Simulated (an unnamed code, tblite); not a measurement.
Forces on ZrCp*H3 (C₁₀H₁₈Zr) at its r2SCAN-D4/def2-SVP geometry. The state is a singlet with charge 0.

In the def2 sets Zr takes a core potential; there is no spin–orbit coupling. The xTB rows come from tblite. Correlated methods freeze 10 core orbitals; core or outer-core shells of Zr are correlated, in sets that lack core-valence functions. Single mean-field runs in def2-TZVP are fitted with def2-universal-jkfit.

GFN2-xTB (tblite), largest force 0.72 eV/Å:

```xyz
29
positions Å, forces eV/Å
Zr   -1.259    0.929    0.991   -0.166    0.109    0.130
C    -0.615   -2.563    0.758   -0.043   -0.540    0.089
C    -0.210   -1.200    0.288    0.442    0.395   -0.401
C    -0.671   -0.548   -0.900    0.316    0.018    0.272
C    -1.775   -1.055   -1.776   -0.326   -0.364   -0.440
C     0.078    0.656   -1.073    0.342   -0.330    0.400
C     0.001    1.610   -2.224    0.110    0.274   -0.495
C     1.008    0.755    0.017   -0.308   -0.387   -0.362
C     2.037    1.832    0.170    0.483    0.316   -0.063
C     0.827   -0.389    0.853   -0.230   -0.052   -0.356
C     1.559   -0.703    2.120    0.413   -0.283    0.421
H     0.021   -3.335    0.286   -0.187    0.250    0.135
H    -1.659   -2.790    0.502    0.279    0.096    0.001
H    -0.512   -2.667    1.847    0.034    0.071   -0.282
H    -2.088   -0.302   -2.511    0.136   -0.192    0.199
H    -2.664   -1.338   -1.187    0.226    0.120   -0.034
H    -1.457   -1.957   -2.327   -0.054    0.289    0.125
H     0.123    2.654   -1.900   -0.010   -0.259    0.011
H     0.802    1.399   -2.955   -0.250    0.034    0.207
H    -0.962    1.541   -2.748    0.261   -0.042    0.133
H     1.638    2.822   -0.096    0.008   -0.254    0.034
H     2.900    1.639   -0.492   -0.243    0.029    0.212
H     2.409    1.896    1.201   -0.086   -0.076   -0.271
H     2.157    0.151    2.466   -0.152   -0.224   -0.145
H     2.240   -1.560    1.979   -0.160    0.276    0.007
H     0.866   -0.977    2.934    0.057    0.102   -0.229
H    -2.302    1.861   -0.262   -0.155    0.065    0.490
H    -0.278    2.043    2.141   -0.510    0.033    0.063
H    -2.214   -0.404    1.896   -0.223    0.524    0.148
```

r2SCAN-D4/def2-TZVP (unnamed code), largest force 0.30 eV/Å:

```
Zr -0.033 0.029 0.025
C -0.060 -0.167 0.068
C 0.075 0.168 -0.080
C 0.150 0.053 0.107
C -0.146 -0.064 -0.117
C 0.027 -0.144 0.131
C -0.023 0.122 -0.147
C -0.109 -0.160 -0.035
C 0.130 0.138 0.032
C -0.088 0.028 -0.168
C 0.098 -0.036 0.167
H -0.151 0.196 0.111
H 0.270 0.071 0.060
H -0.022 0.039 -0.281
H 0.087 -0.196 0.209
H 0.237 0.077 -0.146
H -0.069 0.233 0.147
H -0.031 -0.267 -0.073
H -0.193 0.046 0.187
H 0.252 0.015 0.149
H 0.092 -0.253 0.066
H -0.217 0.040 0.157
H -0.109 -0.022 -0.270
H -0.171 -0.224 -0.098
H -0.177 0.218 0.024
H 0.173 0.072 -0.217
H 0.002 0.004 -0.011
H 0.010 0.005 0.000
H -0.001 -0.019 0.004
```

PBE-QIDH/def2-TZVP (unnamed code), largest force 0.49 eV/Å:

```
Zr 0.300 -0.223 -0.238
C -0.050 -0.201 0.062
C 0.136 0.447 -0.155
C 0.267 0.191 0.352
C -0.175 -0.137 -0.148
C 0.023 -0.270 0.408
C 0.009 0.137 -0.190
C -0.372 -0.311 -0.059
C 0.177 0.156 0.004
C -0.323 0.126 -0.335
C 0.131 -0.102 0.206
H -0.243 0.337 0.176
H 0.403 0.123 0.091
H -0.036 0.076 -0.423
H 0.137 -0.282 0.314
H 0.373 0.137 -0.219
H -0.094 0.383 0.228
H -0.054 -0.418 -0.097
H -0.320 0.058 0.311
H 0.369 0.015 0.235
H 0.126 -0.398 0.107
H -0.360 0.047 0.263
H -0.176 -0.040 -0.398
H -0.259 -0.325 -0.154
H -0.276 0.360 0.021
H 0.260 0.128 -0.346
H 0.036 -0.020 0.044
H -0.036 -0.026 -0.040
H 0.025 0.033 -0.022
```

Run times (inputs of 29 atoms), on AMD EPYC 7R13: r2SCAN-D4/def2-TZVP single point in the unnamed code, 6 s on one NVIDIA H100 GPU, with 2 threads. Each time covers all that its run computed. The hosts and some GPUs were shared with other jobs. The unnamed code was a development build.
